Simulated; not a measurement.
Consider the germylene formation by 1,1-elimination: `C[O][GeH]([OH])[F]` → H–F + `C[O][Ge][OH]`.

Program: an electronic-structure code. Geometries: PBE0-D4/def2-TZVP. ΔE: electronic, gas phase. CCSD(T)/CBS is the MP2 limit (def2-TZVPP, def2-QZVPP) plus CCSD(T) − MP2 in def2-TZVPP, frozen cores. This one scheme is used for every species. Functionals use def2-TZVPP. For Ge outer-core shells are correlated without core-valence functions, which leaves a few kJ/mol of doubt a bond. Scalar relativity is left out up to krypton. Each species was taken in one conformer, which may not be the lowest.

`C[O][GeH]([OH])[F]`:

Z-matrix (Å, degrees):
```
C
O 1 1.416
H 1 1.095 2 111.7
H 1 1.095 2 111.3 3 122.1
H 1 1.091 2 107.5 3 -119.1
Ge 2 1.746 1 120.6 3 -51.8
F 6 1.738 2 109.0 1 -65.2
O 6 1.758 2 110.5 1 48.8
H 6 1.520 2 108.4 1 174.9
H 8 0.961 6 112.0 2 -118.6
```

H–F:

Cartesian coordinates in Å:
```
F -0.413 -0.150 0.137
H 0.413 0.150 -0.137
```

`C[O][Ge][OH]`:

```xyz
8

C    -0.810    0.383   -0.774
O     0.284   -0.467   -1.048
Ge    1.514   -1.060    0.077
O     0.899   -0.248    1.560
H    -1.739   -0.138   -1.022
H    -0.843    0.690    0.274
H    -0.737    1.273   -1.405
H     1.433   -0.432    2.337
```

```json
{"level": "B2PLYP", "ΔE (eV)": "1.09"}
{"level": "MP2/def2-QZVPP", "ΔE (eV)": "1.21"}
```

**Question.** What does CCSD(T)/CBS give? (Best estimate.)

**Answer.** Computed: +1.10 eV. The listed levels differ from it by -0.01, 0.11 eV.

Largest T1 diagnostic among the species: 0.015.

The D4 term adds +0.05 eV with B3LYP and +0.03 eV with PBE0; it sums over pairs of atoms, weighted by their polarisabilities, and B3LYP, whose exchange is more repulsive, gets the larger term. In def2-TZVPP, CCSD(T) changes the Hartree–Fock value by −0.16 eV (the triples alone add −0.03 eV) and MP2 changes it by −0.11 eV.

B3LYP here is the variant with VWN-RPA as its local correlation; programs differ in this.

CCSD(T)/CBS has its own doubt, a few kJ/mol and more with outer-core shells, so smaller differences from it don't rank the levels.

Wall times of runs on species here (2 to 10 atoms): PBE0-D4/def2-TZVP vibrational analysis, 1.2 s on 2 threads; CCSD(T)/def2-TZVPP single point (3 runs), 0.25 to 7 s each on 2 threads, plus one NVIDIA H100 GPU for 2 of the runs; MP2/def2-QZVPP single point, 7 s on one NVIDIA H100 GPU, with 2 threads; PBE0-D4/def2-TZVP relaxation (3 runs), 0.76 to 46 s each on 2 threads, plus one NVIDIA H100 GPU for one of the runs. The processor was AMD EPYC 7R13 (where recorded). Some hosts and some GPUs were shared, so the times are rough. The program was a development build.
